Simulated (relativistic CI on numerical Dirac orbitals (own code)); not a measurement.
## Db⁹¹⁺: sensitivity of the levels to the model

Base calculation: Dirac-Coulomb-Breit CI, separate exchange-only KLI orbitals for each configuration, a model potential for QED, unscaled Slater integrals.

CI space (outside the closed core [Ne]): 3s²3p², 3s²3p3d, 3s3p³, 3s²3d², 3p⁴, 3s3p²3d, 3p²3d², 3s3p3d², 3p³3d, 3s²3d4s, 3s²3d4p, 3s²3p4s, 3s²3p4p, 3s3p3d4s, 3p³4s, 3s²3p4d, 3s3p3d4p, 3s²3p4f, 3p³4p, 3s3p²4s, 3p²3d4s, 3s3p²4p, 3p²3d4p, 3s3p²4d, 3s²4s², 3s3p²4f, 3s²3p5s, 3s²4s4p, 3s²3p5p, 3s²3p5d, 3s²4p², 3s²3p5f, 3s²3p5g, 3s3p4s², 3s3p4s4p, 3s3p²5s. Levels of other configurations are missing.

The lowest level and the first level of each name with at least 55 % of one term (blank where a level has no safe partner in the second run):

```csv
Level,Base (eV),Shift (eV)
3s²3p² ³P0,0.00,0.00
3s²3p² ³P1,2074.51,+20.79
3s²3p² ¹D2,2087.06,+22.45
3s²3p3d ³F°2,2416.35,+25.44
3s²3p² ³P2,4176.57,+41.28
3s²3p² ¹S0,4208.55,+39.31
3s3p³ ³D°3,4467.47,+29.49
3s3p³ ³P°0,4477.74,+27.25
3s²3p3d ³P°0,4574.10,+38.72
3s3p²3d ⁵D0,4768.17,+26.08
3s²3p3d ³F°4,4920.51,+53.72
3s²3p3d ³D°3,4967.07,+52.90
3s²3p3d ¹P°1,4985.82,+50.34
3s3p²3d ³G5,5209.07,+42.14
```

At this charge energies of transitions that change n are usually good to better than 1 %, and those within a shell (Δn = 0) to a few per cent.

(1) One thing was changed in a second run, which moved the levels as shown. Which?
A. configuration mixing switched off
B. Breit term removed
C. one mean potential for all configurations
D. QED terms removed

Answers

(1) B. Breit term removed. The Breit term mainly narrows fine-structure intervals, so removing it widens them.

LS names give the leading component of a level, which can be under half, so a name can repeat, a term be missing and a line seem to break the LS rules.

Time and hardware: of two timed runs behind this, the shorter took 1.4 s of wall time and the longer 3.1 s, on one thread (processor not recorded).
